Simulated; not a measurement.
`[CH3][GeH]([NH2])[Cl]` + H₂ → `[CH3][GeH2][Cl]` + NH₃  (hydrogenolysis of a Ge–N bond)

Program: an electronic-structure code. Geometries: PBE0-D4/def2-TZVP. ΔE: electronic, gas phase. CCSD(T)/CBS adds triple-zeta CCSD(T) − MP2 to the extrapolated MP2 energy (def2 sets, frozen cores). This one scheme is used for every species. DFT in def2-TZVPP. For Ge outer-core shells are correlated without core-valence functions, which leaves a few kJ/mol of doubt a bond. Scalar relativity is left out up to krypton. Each species was taken in one conformer, which may not be the lowest.

```
         level  ΔE (kJ/mol)
        B97M-V         -7.6
MP2/def2-TZVPP          8.5
```

Problem. What does CCSD(T)/CBS give? (An estimate is asked.)

Solution. The calculation gave: +1.1 kJ/mol. The listed levels differ from it by -8.7, 7.4 kJ/mol.

Problem. What do rigid-rotor, harmonic-oscillator terms from PBE0-D4/def2-TZVP frequencies (298.15 K, 1 bar) make of the CCSD(T)/CBS value? (Estimate.)

Solution. The calculation gave: ΔZPE = +15.6 kJ/mol, ΔH = +13.6 kJ/mol, ΔS = 28 J/(mol·K), ΔG = +5.2 kJ/mol.

Largest T1 diagnostic among the species: 0.010.

In def2-TZVPP, CCSD(T) changes the Hartree–Fock value by +16.3 kJ/mol (the triples alone add +4.2 kJ/mol) and MP2 changes it by +23.1 kJ/mol. Leaving LDA and LC-ωPBE aside and taking each functional with its dispersion term where it has one, the values, not all of them listed here, spread over 12.2 kJ/mol, from B97M-V to revPBE-D4. LDA lies +4.5 kJ/mol from PBE without D4. From r2SCAN to r2SCAN0 (25 % exact exchange), in def2-TZVPP and without D4, ΔE moves by −3.6 kJ/mol.

CCSD(T)/CBS has its own doubt, a few kJ/mol and more with outer-core shells, so smaller differences from it don't rank the levels.

Wall times of runs on species here (2 to 10 atoms): revPBE-D4/def2-TZVPP single point (4 runs), 0.1 to 2.5 s each; PBE-D4/def2-TZVPP single point (4 runs), 0.1 to 2.7 s each; PBE0-D4/def2-TZVP relaxation (4 runs), 0.15 s to 1.7 min each; PBE0-D4/def2-TZVP vibrational analysis (4 runs), 0.15 s to 2.4 min each. They ran on 2 to 4 threads of AMD EPYC 7R13 or Arm Neoverse V1 (where recorded). Some hosts were shared, so the times are rough. The program was a development build.
